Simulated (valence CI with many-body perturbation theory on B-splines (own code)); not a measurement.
# E1 line list for Og⁸⁷⁺

Method: relativistic CI+MBPT: three valence electrons over a frozen Dirac-Fock core [Ar] 3d10, radial functions for each j: 11 s, 11 p, 9 d, 7 f, 5 g, 2 h, 1 i, with the one-electron correlation potential Σ1 (screened to all orders), the two-electron term Σ2, the three-electron term Σ3, Breit, model QED; selected single and double excitations, second order for the rest (own B-spline code, finite nucleus).

The last digits are not significant, and no measured levels were compared; by estimate large intervals hold to a few tenths of a per cent, small ones and those within an open d or f shell to about a per cent. The list stops below the first excitations out of the core. The start configuration was taken from a lighter ion of the sequence.

Lines 51 to 100 of 267 in falling wavelength, among levels below 256.73 Ry, chosen from the strongest by gf and those to the six lowest levels. Wavelengths and rates use the calculated energies. Electric multipoles are in the length gauge, E1 and E2 with the static RPA response of the core. Weak lines are less certain than strong ones. Lines between different terms over intervals too small for the method are left out, as are lines whose strength nearly cancels. The highest levels of a list are the least certain.

Levels are named by their leading jj configuration (3d3/2^4 stands for four electrons in 3d with j = 3/2), which in mixed levels can hold well under half, so a name can repeat and another be missing. Letters in brackets count levels of one name in rising energy.

```
λ vac (nm)                          Upper                       Lower   A (s⁻¹)  log gf  Branch %
     5.109          (4p1/2^2 4p3/2) J=3/2      (4s 4p1/2 4p3/2) J=5/2  1.72e+11   -0.57       0.6
     5.095          (4p1/2 4p3/2^2) J=5/2          (4s 4p3/2^2) J=5/2  8.17e+10   -0.72       0.1
     5.050  (4p1/2 4p3/2 4d3/2) J=5/2 [b]      (4s 4p3/2 4d3/2) J=7/2  1.25e+11   -0.54       0.1
     4.925          (4p1/2^2 4f5/2) J=5/2  (4s 4p1/2 4f5/2) J=5/2 [a]  2.17e+10   -1.32       0.9
     4.923  (4p1/2 4p3/2 4d3/2) J=3/2 [b]  (4s 4p3/2 4d3/2) J=5/2 [a]  8.08e+10   -0.93       0.1
     4.916          (4p1/2^2 4f7/2) J=7/2  (4s 4p1/2 4f7/2) J=7/2 [a]  1.03e+10   -1.53       1.0
     4.911  (4p1/2 4p3/2 4d3/2) J=3/2 [b]  (4s 4p3/2 4d3/2) J=1/2 [a]  1.77e+10   -1.59       0.0
     4.909          (4p1/2^2 4d5/2) J=5/2  (4s 4p1/2 4d5/2) J=5/2 [a]  1.90e+10   -1.39       0.6
     4.869          (4p1/2^2 4d3/2) J=3/2  (4s 4p1/2 4d3/2) J=3/2 [a]  5.14e+10   -1.14      10.6
     4.830  (4p1/2 4p3/2 4d3/2) J=1/2 [b]  (4s 4p3/2 4d3/2) J=3/2 [a]  6.80e+10   -1.32       0.1
     4.766          (4p1/2^2 4p3/2) J=3/2  (4s 4p1/2 4p3/2) J=3/2 [a]  4.30e+10   -1.23       0.2
     4.451     (4s 4p1/2 4d3/2) J=3/2 [a]  (4s 4p1/2 4p3/2) J=3/2 [b]  5.96e+10   -1.15       2.2
     4.335  (4p1/2 4p3/2 4d3/2) J=3/2 [a]       (4p1/2 4p3/2^2) J=1/2  2.88e+10   -1.49       0.1
     4.274     (4s 4p3/2 4d3/2) J=5/2 [a]          (4s 4p3/2^2) J=3/2  1.92e+10   -1.50       0.0
     4.185         (4s 4p1/2 4d3/2) J=5/2  (4s 4p1/2 4p3/2) J=3/2 [b]  1.81e+10   -1.54      11.0
     4.174  (4p1/2 4p3/2 4d3/2) J=5/2 [a]       (4p1/2 4p3/2^2) J=5/2  8.63e+10   -0.87       0.2
     4.148     (4s 4p1/2 4d3/2) J=3/2 [a]      (4s 4p1/2 4p3/2) J=5/2  1.95e+10   -1.70       0.7
     4.110  (4p1/2 4p3/2 4d3/2) J=3/2 [a]       (4p1/2 4p3/2^2) J=5/2  5.27e+10   -1.27       0.1
     4.072  (4p1/2 4p3/2 4d3/2) J=3/2 [a]       (4p1/2 4p3/2^2) J=3/2  5.56e+10   -1.26       0.1
     4.007      (4p1/2 4p3/2 4d3/2) J=7/2       (4p1/2 4p3/2^2) J=5/2  2.51e+10   -1.32       0.1
     3.989          (4p1/2^2 4d3/2) J=3/2       (4p1/2^2 4p3/2) J=3/2  1.10e+11   -0.98      22.7
     3.919     (4s 4p1/2 4d3/2) J=3/2 [a]  (4s 4p1/2 4p3/2) J=3/2 [a]  2.40e+10   -1.66       0.9
     3.916         (4s 4p1/2 4d3/2) J=5/2      (4s 4p1/2 4p3/2) J=5/2  7.82e+10   -0.97      47.4
     3.900         (4s 4p1/2 4d3/2) J=1/2      (4s 4p1/2 4p3/2) J=1/2  4.86e+10   -1.65       0.1
     3.888  (4p1/2 4p3/2 4d3/2) J=3/2 [b]       (4p1/2 4p3/2^2) J=1/2  2.61e+10   -1.63       0.0
     3.871     (4s 4p3/2 4d3/2) J=3/2 [b]          (4s 4p3/2^2) J=3/2  5.11e+10   -1.34       0.0
     3.862         (4s 4p1/2 4d3/2) J=1/2  (4s 4p1/2 4p3/2) J=3/2 [b]  1.04e+10   -2.33       0.0
     3.828          (4p1/2^2 4f5/2) J=5/2       (4p1/2^2 4d5/2) J=5/2  3.43e+10   -1.34       1.4
     3.819     (4s 4p3/2 4d3/2) J=3/2 [a]          (4s 4p3/2^2) J=5/2  6.51e+10   -1.24       0.1
     3.808         (4s 4p1/2 4f5/2) J=7/2      (4s 4p1/2 4d5/2) J=7/2  2.95e+10   -1.29       1.4
     3.803     (4s 4p3/2 4d3/2) J=5/2 [a]          (4s 4p3/2^2) J=5/2  1.97e+10   -1.59       0.0
     3.800     (4s 4p1/2 4d3/2) J=3/2 [b]  (4s 4p1/2 4p3/2) J=3/2 [b]  1.39e+10   -1.92       0.0
     3.778             (4s^2 4f5/2) J=5/2          (4s^2 4d5/2) J=5/2  2.05e+10   -1.58       1.0
     3.721             (4s^2 4d3/2) J=3/2          (4s^2 4p3/2) J=3/2  5.21e+10   -1.36       0.1
     3.713         (4s 4p3/2 4d3/2) J=7/2          (4s 4p3/2^2) J=5/2  1.86e+10   -1.51       0.0
     3.711         (4s 4p1/2 4d3/2) J=5/2  (4s 4p1/2 4p3/2) J=3/2 [a]  1.47e+09   -2.74       0.9
     3.706  (4p1/2 4p3/2 4d3/2) J=3/2 [b]       (4p1/2 4p3/2^2) J=5/2  3.26e+10   -1.57       0.0
     3.658  (4p1/2 4p3/2 4d3/2) J=5/2 [b]       (4p1/2 4p3/2^2) J=3/2  2.86e+10   -1.46       0.0
     3.637  (4p1/2 4p3/2 4d3/2) J=1/2 [b]       (4p1/2 4p3/2^2) J=3/2  1.04e+11   -1.38       0.1
     3.577     (4s 4p1/2 4d3/2) J=3/2 [b]      (4s 4p1/2 4p3/2) J=5/2  1.84e+09   -2.85       0.0
     3.454         (4s 4p1/2 4d3/2) J=1/2  (4s 4p1/2 4p3/2) J=3/2 [a]  2.06e+10   -2.13       0.0
     3.405     (4s 4p1/2 4d3/2) J=3/2 [b]  (4s 4p1/2 4p3/2) J=3/2 [a]  4.43e+10   -1.51       0.0
     3.120     (4s 4p1/2 4f7/2) J=7/2 [b]  (4s 4p1/2 4d5/2) J=5/2 [b]  7.45e+11   -0.06      81.3
     3.116         (4s 4p1/2 4f7/2) J=5/2      (4s 4p1/2 4d5/2) J=3/2  8.83e+11   -0.11      77.3
     3.097         (4s 4p1/2 4f7/2) J=5/2  (4s 4p1/2 4d5/2) J=5/2 [b]  1.36e+11   -0.93      12.0
     3.087             (4s^2 4f7/2) J=7/2          (4s^2 4d5/2) J=5/2  9.25e+11    0.02      99.4
     3.084          (4p1/2^2 4f7/2) J=7/2       (4p1/2^2 4d5/2) J=5/2  7.18e+11   -0.09      66.6
     3.081     (4s 4p1/2 4f7/2) J=7/2 [a]  (4s 4p1/2 4d5/2) J=5/2 [a]  8.33e+11   -0.02      97.3
     3.075         (4s 4p1/2 4f7/2) J=9/2      (4s 4p1/2 4d5/2) J=7/2  7.15e+11    0.01      90.2
     3.039     (4s 4p1/2 4f7/2) J=7/2 [b]      (4s 4p1/2 4d5/2) J=7/2  1.02e+11   -0.94      11.2
```

Timing: the calculation behind this took 1.8 min (wall time) on one thread of Arm Neoverse V2. The host was shared, so the time is rough.
